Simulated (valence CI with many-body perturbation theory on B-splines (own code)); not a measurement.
Values are calculated unless marked as measured or tabulated.
**Basis-set convergence for Ds LXX**

Method: relativistic CI+MBPT: five valence electrons over a frozen Dirac-Fock core [Kr], a basis of 7 s, 7 p, 8 d, 6 f, 4 g, 1 h functions for each j, with the one-electron correlation potential Σ1, the two-electron term Σ2, the three-electron term Σ3, Breit, model QED; selected CI, second order for the rest, scaled by the run's own slope (own B-spline code, finite nucleus).

The last digits are not significant, and no measured levels were compared; by estimate large intervals hold to a few tenths of a per cent, small ones and those within an open d or f shell to about a per cent. The list stops below the first excitations out of the core. Only levels of the ground parity were solved; by the run's estimate the other parity begins above the list, which can be wrong where configurations are misplaced.

The reference run has the lowest level (4d3/2^4 4d5/2) J=5/2 and an ionisation energy of 5058.25 eV. Its largest variational space holds 20000 state functions.

Levels are named by their leading jj configuration (3d3/2^4 stands for four electrons in 3d with j = 3/2), which in mixed levels can hold well under half, so a name can repeat and another be missing. Letters in brackets count levels of one name in rising energy.

Changed runs:
A. basis 6 s, 6 p, 5 d, 5 f, 1 g
B. basis 5 s, 5 p, 4 d, 4 f

Excitation energies of the reference run in cm⁻¹, and shifts in cm⁻¹:

```
                      Level  Reference      A      B
(4d3/2^3 4d5/2^2) J=5/2 [a]    1080590   -308   -784
(4d3/2^3 4d5/2^2) J=7/2 [a]    1140840   -151    +51
   (4d3/2^3 4d5/2^2) J=11/2    1152040    -31    +74
(4d3/2^3 4d5/2^2) J=3/2 [a]    1152080   -137    +17
    (4d3/2^3 4d5/2^2) J=9/2    1182090    -70   +560
(4d3/2^3 4d5/2^2) J=5/2 [b]    1204890    -22   +989
(4d3/2^3 4d5/2^2) J=7/2 [b]    1225480    +11  +1032
    (4d3/2^3 4d5/2^2) J=1/2    1234550    -27  +1229
(4d3/2^3 4d5/2^2) J=3/2 [b]    1333870   +150  +1814
     Ionisation energy (eV)    5058.25  -0.08  -0.23
```

Timing: 3 timed runs behind this took 32 to 63 s of wall time each, on one thread of Arm Neoverse V2. The hosts were shared with other jobs, which can slow a run.
